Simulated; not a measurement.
Reactions of CH4STe, SMILES `SC[TeH]`.

Program: an electronic-structure code. Geometries: PBE0-D4/def2-TZVP. ΔE: electronic, gas phase. CCSD(T)/CBS is the MP2 limit (def2-TZVPP, def2-QZVPP) plus CCSD(T) − MP2 in def2-TZVPP, frozen cores. This one scheme is used for every species. DFT in def2-TZVPP. Elements past krypton have def2 core potentials. For As, Ge, Te outer-core shells are correlated without core-valence functions, which leaves a few kJ/mol of doubt a bond. Scalar relativity is left out up to krypton. One conformer a species, not always the lowest.

```
                                                    reaction  HF/CBS(def2) (kJ/mol)  ωB97M-V (kJ/mol)  CCSD/CBS(def2) (kJ/mol)  r2SCAN-D4 (kJ/mol)
                `SC[TeH]` + `C=CCl` → `C=C(Cl)[TeH]` + CH₃SH                      5                 0                        2                  -2
           `SC[TeH]` + `[NH2][GeH3]` → `SC[NH][GeH3]` + H₂Te                     19                20                       27                  19
             `SC[TeH]` + `C=CC(C)C` → `CC(C)[TeH]` + `C=CCS`                     -3                -2                       -3                  -3
                  `SC[TeH]` + `O=CO` → `O=C(O)[TeH]` + CH₃SH                    -12               -18                      -12                 -28
                           `SC[TeH]` + NH₃ → `NC[TeH]` + H₂S                     17                25                       27                  26
                    `SC[TeH]` + `C=NC` → `C=NC[TeH]` + CH₃SH                      0                -6                       -5                 -13
                          `SC[TeH]` + `C=N` → `C=NCS` + H₂Te                      2                 8                       15                   6
                          `SC[TeH]` + PH₃ → `P[TeH]` + CH₃SH                    -79               -71                      -69                 -74
               `SC[TeH]` + `N[AsH2]` → `N[AsH][TeH]` + CH₃SH                   -109              -105                     -102                -113
`SC[TeH]` + `[SiH3]C(Cl)Cl` → `[SiH3]C(Cl)(Cl)[TeH]` + CH₃SH                     21                 3                        3                   2
```

Q: Give the CCSD(T)/CBS values in the same order. (An estimate is asked.)

A: the program gave: 0, 28, -4, -13, 29, -7, 16, -68, -102, 0 kJ/mol.

Largest T1 diagnostic: 0.016, for `O=CO`.

Wall times of runs on species here (3 to 15 atoms): PBE0-D4/def2-TZVPP single point (25 runs), 0.25 to 4.3 s each; B97M-V/def2-TZVPP single point (22 runs), 0.55 to 14 s each; wB97M-V/def2-TZVPP single point (25 runs), 0.7 to 16 s each; MP2/def2-QZVPP single point (17 runs), 5.5 to 46 s each; PBE0-D4/def2-TZVP relaxation (25 runs), 0.6 to 65 s each; PBE0-D4/def2-TZVP vibrational analysis (22 runs), 1.5 s to 4.6 min each. They ran on 2 to 4 threads of various AMD EPYC, Arm Neoverse and Intel Xeon processors (where recorded). Some hosts were shared with other jobs. The program was a development build.
